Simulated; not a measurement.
Reaction (substitution at a C–C bond): `OCC[SiH2]S` + `O=CO` → `O=COC[SiH2]S` + CH₃OH

Computed with an electronic-structure code on PBE0-D4/def2-TZVP structures; ΔE is electronic, products minus reactants. CCSD(T)/CBS is the MP2 limit (def2-TZVPP, def2-QZVPP) plus CCSD(T) − MP2 in def2-TZVPP, frozen cores. This one scheme is used for every species. DFT in def2-TZVPP. B3LYP here is the variant with VWN-RPA as its local correlation; programs differ in this. One conformer a species, not always the lowest.

```csv
level,ΔE (kcal/mol),difference from CCSD(T)/CBS
PBE-D4,17.1,-0.7
r2SCAN-D4,17.3,-0.5
B3LYP-D4,16.2,-1.6
ωB97X-V,17.3,-0.5
ωB97M-V,18.1,0.3
B2PLYP,16.7,-1.1
r2SCAN,17.2,-0.6
PBE0,17.7,-0.1
B3LYP,15.4,-2.4
HF/def2-TZVPP,15.9,-1.9
MP2/def2-TZVPP,19.3,1.5
SCS-MP2/def2-TZVPP,17.8,0.0
CCSD(T)/def2-TZVPP,17.8,0.0
HF/def2-QZVPP,15.6,-2.2
HF/CBS(def2),15.5,-2.3
MP2/CBS(def2),19.3,1.5
CCSD(T)/CBS,17.8,0
```

Largest T1 diagnostic among the species: 0.016.

From PBE to PBE0 (25 % exact exchange), in def2-TZVPP and without D4, ΔE moves by +1.1 kcal/mol. In def2-TZVPP, CCSD(T) changes the Hartree–Fock value by +1.9 kcal/mol (the triples alone add −0.1 kcal/mol) and MP2 changes it by +3.5 kcal/mol.

CCSD(T)/CBS has its own doubt, a few kJ/mol and more with outer-core shells, so smaller differences from it don't rank the levels.

Wall-clock times of runs on species here (5 to 13 atoms): PBE-D4/def2-TZVPP single point (4 runs), 1.4 to 3.2 s each on 2 to 4 threads, plus one NVIDIA H100 GPU for one of the runs; CCSD(T)/def2-QZVPP single point (2 runs), 87 s to 8 min each on 2 threads. They ran on various AMD EPYC and Arm Neoverse processors (where recorded). Some hosts and some GPUs were shared with other jobs. The program was a development build.
